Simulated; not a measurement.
```yaml
crystal:
  periodic: [false, false, false]
  atoms:
    - {symbol: Si, position_ang: [0.351119, -0.416460, -1.123886]}
    - {symbol: Si, position_ang: [-0.351640, 0.416396, 1.123747]}
    - {symbol: O, position_ang: [-0.140776, 1.073801, -0.441945]}
    - {symbol: O, position_ang: [0.141296, -1.073727, 0.442074]}
basis:
  gaussian: {orbitals: def2-TZVPP}
hamiltonian: {xc: {name: HF}}
correlation: {method: mp2, frozen_orbitals: {Si: 9}}
scf: {lower_state_search: light}
output: {forces: true}
```

```sh
$ dft run in.yaml --threads 4 --pin off --events-out ev --progress --plain --max-ram 3916MiB
```

It prints (some lines left out):

```
Functional definition: HF
Error: "frozen_orbitals" has no count for O
```

Problem. What is wrong with this run?

Solution. Frozen orbitals are typed for one element alone, and the program wants a count for each (the count typed has to fit that element's core, too). The program refused the input.

Cost: the calculation behind this (4 atoms in its input) lasted 0.05 s of wall time on 4 threads of Arm Neoverse V1. The host was shared with other jobs. The program was a development build.
